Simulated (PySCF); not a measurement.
Compound: Cu(SMe2)I, C2H6CuIS (singlet state).
Bonds: Cu1–S2, Cu1–I11, S2–C3, S2–C4. Hydrogens: H5, H6, H7 on C3; H8, H9, H10 on C4.

A linear-response calculation (PySCF, def2-SVPD basis, gas phase, vertical, core orbitals frozen in the response) gave these numbers; the functional is withheld.

Orbital energies (eV): HOMO-3 -9.61, HOMO-2 -8.91, HOMO-1 -7.95, HOMO -7.92, LUMO 0.91, LUMO+1 0.92, LUMO+2 1.37.

```tsv
state	E (eV)	f	main configurations (H = HOMO, L = LUMO)
S1	4.92	0.040	H→L (67%), H→L+3 (16%)
S2	4.96	0.037	H-1→L (66%), H-1→L+3 (16%)
S3	5.04	0.0005	H→L+1 (76%)
S4	5.20	0.022	H-1→L+1 (66%), H→L+2 (12%)
S5	5.44	0.0000	H-1→L+2 (76%)
S6	5.47	0.035	H-2→L+1 (52%), H-3→L+1 (31%)
```

Triplets, Tamm–Dancoff:

```tsv
state	E (eV)	λ (nm)	main configurations (H = HOMO, L = LUMO)
T1	4.74	261.5	H→L (62%), H→L+3 (16%)
T2	4.79	259.0	H-1→L (63%), H-1→L+3 (17%)
T3	4.97	249.6	H→L+1 (69%), H-3→L+1 (12%)
T4	4.99	248.5	H-1→L+1 (73%), H-1→L+5 (10%)
```

Vertical ionisation energy by ΔSCF with the same functional: 8.23 eV. Mean static polarisability: 108.4 au.

Problem. Which of these was used?
A. HF
B. PBE
C. PBE0
D. wB97X-D

Solution. D. wB97X-D is range-separated, 22% exact exchange at short range and 100% at long range (ω = 0.2 bohr⁻¹). In this run −ε(HOMO) = 7.92 eV differs from the ΔSCF value by -0.31 eV, and S1 differs from the orbital gap of 8.83 eV by -3.91 eV. The ratio −ε(HOMO)/IP is 0.96. Small neutral molecules mostly give 0.89 to 0.99 with wB97X-D, 0.5 to 0.7 with PBE, 0.7 to 0.83 with PBE0; with Hartree–Fock the ratio is 1 or more (Koopmans' value less the relaxation energy is the ΔSCF value).

Computed with PySCF, TDDFT wB97X-D/def2-SVPD, vertical, gas phase, core orbitals frozen in the response, def2 core potentials past Kr. Geometry: PBE0-D3(BJ)/def2-SVP; no solvent, vibrations or thermal averaging. Spin–orbit coupling is left out.

Cost: the TDDFT wB97X-D/def2-SVPD run behind this (11 atoms in its input) took 5.8 min of wall time on one thread of Intel Xeon at 2.5 GHz, with a peak memory of 1 GiB. The host was shared with other jobs, which can slow a run.
